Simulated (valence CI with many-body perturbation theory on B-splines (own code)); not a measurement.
# Cm⁸¹⁺: one-electron terms

Calculated by valence CI with perturbative core correlation (CI+MBPT): five valence electrons over a frozen Dirac-Fock core [Ne], radial functions for each j: 11 s, 11 p, 10 d, 8 f, 5 g, 2 h, with the one-electron correlation potential Σ1 (screened to all orders), the two-electron term Σ2, the three-electron term Σ3, Breit, model QED; selected single and double excitations, second order for the rest, scaled by the run's own slope (own B-spline code, finite nucleus).

The last digits are not significant, and no measured levels were compared; by estimate large intervals hold to a few tenths of a per cent, small ones and those within an open d or f shell to about a per cent. Among the levels kept, up to 3400 cm⁻¹ of a level comes from second order outside the variational space, and about a tenth of that is noise between levels of different J, which matters for small intervals.

These are the spectroscopic orbitals of the CI (the correlating ones are not listed), shaped by the core and the other valence electrons. h is the expectation value of the core's Dirac-Fock operator, without the valence repulsion; Σ1 is computed up to l = 3 at one energy for each symmetry, that of its lowest orbital but kept below the first core excitation, so for empty shells it is not the orbital's own correlation shift; Breit and QED include the response of the core.

```
Orbital  h (hartree)  Σ1 (cm⁻¹)  Breit (cm⁻¹)  QED (cm⁻¹)  ⟨r⟩ (bohr)
  3s1/2      -498.87      -8681        127925      113576      0.1297
  4s1/2      -268.59      -2903         48447       44920      0.2437
  5s1/2      -167.13      -1329         22762       21830      0.3950
  6s1/2      -113.83       -723         12629       12220      0.5826
  7s1/2      -82.448       -438          7726        7514      0.8068
  8s1/2      -62.444       -286          5067        4945       1.067
  3p1/2      -489.77     -11719        215618       19693      0.1206
  4p1/2      -264.84      -3890         81983        7745      0.2361
  5p1/2      -165.27      -1791         38419        3790      0.3886
  6p1/2      -112.77       -979         21379        2130      0.5774
  7p1/2      -81.796       -594         13104        1313      0.8028
  8p1/2      -62.013       -388          8608         866       1.065
  3p3/2      -440.09      -8273         96856       22966      0.1363
  4p3/2      -244.54      -2978         38342        9361      0.2573
  5p3/2       -155.1      -1421         22031        4681      0.4152
  6p3/2      -106.99       -792         12480        2669      0.6096
  7p3/2      -78.197       -487          7744        1662      0.8406
  8p3/2      -59.626       -321          5136        1105       1.108
  3d3/2       -430.4     -11043         89214       -1439      0.1155
  4d3/2      -240.82      -3215         33103        -194      0.2383
  5d3/2      -153.28      -1450         15881       -20.9      0.3977
  6d3/2      -105.96       -790          8878        10.2      0.5936
  7d3/2      -77.558       -480          5470        14.3      0.8261
  3d5/2      -419.94      -8568         42106        3517      0.1200
  4d5/2      -236.32      -2468         15167        1784      0.2440
  5d5/2      -150.96      -1116          7584         969      0.4046
  6d5/2      -104.62       -610          4244         576      0.6018
  7d5/2      -76.716       -372          2619         368      0.8356
  4f5/2      -234.44      -2497          3264        -617      0.2114
  5f5/2      -150.02      -1226          2248        -313      0.3731
  6f5/2      -104.08       -694          1363        -179      0.5713
  7f5/2      -76.381       -431           908        -112      0.8061
  4f7/2      -232.48      -2241          1138         411      0.2142
  5f7/2      -149.01      -1090           772         213      0.3764
  6f7/2      -103.49       -614           445         125      0.5751
  7f7/2       -76.01       -381           296        79.6      0.8104
  5g7/2      -148.81                     73.6        -168      0.3303
  6g7/2      -103.38                     73.1       -98.6      0.5293
  7g7/2      -75.937                     55.8       -62.5      0.7651
  5g9/2      -148.22                     20.1         130      0.3323
  6g9/2      -103.04                     19.8        75.2      0.5316
  7g9/2      -75.721                     14.4        47.3      0.7676
  6h9/2      -103.01                                           0.4717
 6h11/2      -102.78                                           0.4733
```

Among the shells of the start configuration 3s2 3p3, Σ1 is largest in size for 3p1/2, where it is 0.011 % of h.

Lowest root of each symmetry, sizes in configuration state functions:

| J | Parity | Roots | Reference | Variational | Second order | Change by selected CI (cm⁻¹) | Change by second order (cm⁻¹) |
| --- | --- | --- | --- | --- | --- | --- | --- |
| 1/2 | even | 16 | 92 | 31999 | 331655 | -25514 | -730 |
| 3/2 | even | 25 | 146 | 32000 | 824055 | -31198 | -1044 |
| 5/2 | even | 21 | 157 | 31989 | 690836 | -31042 | -1482 |
| 7/2 | even | 14 | 123 | 32000 | 901623 | -27729 | -1972 |
| 9/2 | even | 7 | 82 | 31989 | 686704 | -27771 | -1391 |
| 11/2 | even | 1 | 37 | 31969 | 393749 | -24421 | -519 |
| 13/2 | even | 1 | 15 | 31950 | 246170 | -29347 | -286 |
| 1/2 | odd | 18 | 96 | 31998 | 510672 | -24389 | -785 |
| 3/2 | odd | 29 | 158 | 31992 | 975685 | -25142 | -1142 |
| 5/2 | odd | 26 | 166 | 31998 | 1099585 | -21844 | -1924 |
| 7/2 | odd | 19 | 139 | 32000 | 1202451 | -26384 | -2570 |
| 9/2 | odd | 10 | 88 | 31980 | 893013 | -24866 | -1485 |
| 11/2 | odd | 3 | 45 | 31996 | 691424 | -23544 | -786 |

Timing: the calculation behind this took 2.4 min (wall time) on one thread of Arm Neoverse V1. The host was shared with other jobs, which can slow a run.
